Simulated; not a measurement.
Relaxation path of C2H8F2Si2 (intended: SMILES C[Si@@H](F)[SiH2]CF) (positions of C5 and F6 exchanged). Method: PBE-D3(BJ)/def2-TZVP, restricted as run.

SMILES: C([SiH2][Si@@H](C)F)F
```xyz
14

C      2.4172    -0.1126     0.5242
Si     0.8337     0.7288     0.0076
F      1.0027     1.3373    -1.5557
Si    -0.8375    -0.7509     0.0526
C     -2.3026     0.5654    -1.7470
F     -2.4258     0.0869    -0.4568
H      2.3037    -0.5138     1.5522
H      3.2491     0.6209     0.5028
H      2.6388    -0.9445    -0.1754
H      0.5364     1.8302     0.9350
H     -0.9792    -1.2821     1.4162
H     -0.5415    -1.8517    -0.8760
H     -2.6361     0.9303     0.2324
H     -3.2589    -0.6441    -0.4120
```
Charge 0, spin multiplicity 1.

Energy above the end point at the optimiser's evaluations (trial steps that it rejected included):

```
evaluation | kcal/mol
        1 | ############################## 402.38
        6 | ################## 238.95
       11 | ######## 101.26
       16 | ### 42.77
       21 | # 9.89
       26 |  5.17
       32 |  3.57
       37 |  0.93
       42 |  0.15
       47 |  0.02
       52 |  0.00
       57 |  0.00
```

Distances along the way (Å):

```
evaluation  C5–H14  Si2–Si4  Si4–H12  C5–F6
----------  ------  -------  -------  -----
1             2.04     2.23     1.47   1.38
12            3.64     2.44     2.11   3.23
23            4.26     3.09     2.45   4.06
34            3.09     3.10     2.44   3.47
45            2.13     3.12     2.44   3.02
57            2.11     3.12     2.44   3.02
```

Outcome: it ends as a complex of C2H7FSi2 + FH (closest contact C5···H14 2.1 Å), SMILES C[Si@@H](F)C=[SiH2].F; minimum of the loosely bound pieces (C1). Distances between the pieces and their soft modes are only loosely converged. Another start of this set ends 11.4 kcal/mol lower at this level (the intended structure, SMILES C[Si@@H](F)[SiH2]CF; C1).
